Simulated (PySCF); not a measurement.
cis-Ti(py)2F4, C10H10F4N2Ti (singlet state).
Bonds: Ti1–N2, Ti1–F13, Ti1–N14, Ti1–F25, Ti1–F26, Ti1–F27, N2–C3, N2–C7, C3–C4, C4–C5, C5–C6, C6–C7, N14–C15, N14–C19, C15–C16, C16–C17, C17–C18, C18–C19. Hydrogens: H8 on C3; H9 on C4; H10 on C5; H11 on C6; H12 on C7; H20 on C15; H21 on C16; H22 on C17; H23 on C18; H24 on C19.

Computed with TDDFT CAM-B3LYP/def2-SVPD, vertical, gas phase, core orbitals frozen in the response in PySCF 2.14.0, density-fitted response routines. Isolated species at its PBE0-D3(BJ)/def2-SVP geometry, gas phase.

Lowest singlets, with some entries withheld (?).

```csv
state,E (eV),f,"main configurations (H = HOMO, L = LUMO)"
S1,5.44,0.0001,"H→L (52%), H-1→L+1 (27%)"
S2,5.50,0.090,"H-1→L (45%), H→L+1 (31%)"
S3,5.66,0.056,"H-2→L (50%), H-3→L (32%), H-5→L+1 (11%)"
S4,5.91,0.0024,"H-5→L (42%), H-3→L+1 (19%), H-2→L+1 (18%)"
S5,6.21,0.0014,"H-3→L+2 (48%), H-2→L+2 (46%)"
S6,6.27,0.020,"H-3→L+4 (37%), H-2→L+4 (26%), H-4→L+1 (12%)"
S7,6.28,0.0001,"H-2→L+3 (42%), H-3→L+3 (40%)"
S8,6.36,0.0085,"H→L+5 (20%), H-3→L (19%), H-1→L+6 (15%)"
S9,?,0.0028,"H→L+6 (21%), H-4→L (21%), H-1→L+5 (20%)"
S10,?,0.0050,"H-5→L+4 (34%), H-4→L+4 (16%), H-5→L (12%)"
S11,?,0.0003,"H-5→L+2 (44%), H-4→L+2 (15%), H-2→L+5 (12%)"
S12,?,0.0001,"H→L (33%), H→L+4 (29%), H-1→L+1 (13%)"
S13,?,0.0000,"H-3→L+5 (24%), H-2→L+5 (18%), H-5→L+6 (16%)"
S14,?,0.0002,"H-1→L (44%), H-1→L+4 (29%), H→L+1 (18%)"
S15,?,0.0001,"H-2→L+6 (24%), H-5→L+3 (24%), H-3→L+6 (20%)"
```

**Question.** Supply the missing values.

**Answer.** 
- S9: E = 6.43 eV
- S10: E = 6.47 eV
- S11: E = 6.50 eV
- S12: E = 6.52 eV
- S13: E = 6.55 eV
- S14: E = 6.56 eV
- S15: E = 6.59 eV

**Question.** What is the mean static polarisability from the same response equations?

**Answer.** 157.4 au (23.33 Å³), with principal values 148.6, 159.2 and 164.5 au.

**Question.** Where do the lowest triplets lie (Tamm–Dancoff)?

**Answer.** T1 4.28 eV, H-1→L+6 (28%), H→L+5 (26%), H-4→L+1 (10%); T2 4.30 eV, H→L+6 (30%), H-1→L+5 (25%), H-2→L+1 (10%); T3 4.39 eV, H→L (46%), H-1→L+1 (39%), H→L+4 (11%); T4 4.41 eV, H→L+1 (43%), H-1→L (42%), H-1→L+4 (11%). E(S1) − E(T1) = +1.15 eV.

**Question.** How far apart are S12 and S15, in eV and cm⁻¹?

**Answer.** 6.586 − 6.518 = 0.068 eV, or about 550 cm⁻¹.

Time and hardware: the TDDFT CAM-B3LYP/def2-SVPD run behind this (27 atoms in its input) needed 9.5 min of wall time on 2 threads of Intel Xeon Platinum 8259CL, with a peak memory of 4.5 GiB. The host was shared with other jobs, which can slow a run.
